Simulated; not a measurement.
The polonium ion Po2+, configuration [Hg] 6p1 5f1 (not the ground configuration).

Method: scalar-relativistic Kohn-Sham, exchange-only LDA, spin-unpolarised, spherical densities, point nucleus; computed with a radial shooting solver on a logarithmic mesh with Libxc functionals.

Energy parts (hartree):
part                   energy
total             -22170.6841
kinetic            25251.8745
electron-nucleus  -55458.3285
Hartree             8417.3743
exchange            -381.6044

Orbitals (lengths in bohr, moments of r in powers of bohr; r(90%) holds 90 % of the orbital's charge):
1s: occ. 2; eigenvalue (hartree) -3426.418; r(90%) 0.0285
2s: occ. 2; eigenvalue (hartree) -619.0495; r(90%) 0.102
2p: occ. 6; eigenvalue (hartree) -528.2154; r(90%) 0.0975
3s: occ. 2; eigenvalue (hartree) -150.7911; r(90%) 0.248
3p: occ. 6; eigenvalue (hartree) -124.9436; r(90%) 0.256
3d: occ. 10; eigenvalue (hartree) -99.38334; r(90%) 0.240
4s: occ. 2; eigenvalue (hartree) -35.61152; r(90%) 0.530
4p: occ. 6; eigenvalue (hartree) -27.14546; r(90%) 0.573
4d: occ. 10; eigenvalue (hartree) -17.60294; r(90%) 0.616
4f: occ. 14; eigenvalue (hartree) -7.11986; r(90%) 0.677
5s: occ. 2; eigenvalue (hartree) -7.07194; r(90%) 1.15
5p: occ. 6; eigenvalue (hartree) -4.65126; r(90%) 1.32
5d: occ. 10; eigenvalue (hartree) -1.96568; r(90%) 1.74
5f: occ. 1; eigenvalue (hartree) -0.22388; r(90%) 7.16
6s: occ. 2; eigenvalue (hartree) -1.31867; r(90%) 2.79
6p: occ. 1; eigenvalue (hartree) -0.83396; r(90%) 3.52

The highest occupied level is 5f at -6.092 eV. The density falls to 0.001 e/bohr^3 at r = 4.41 bohr.

The calculation behind this took 0.15 s of wall time on one thread (processor not recorded).
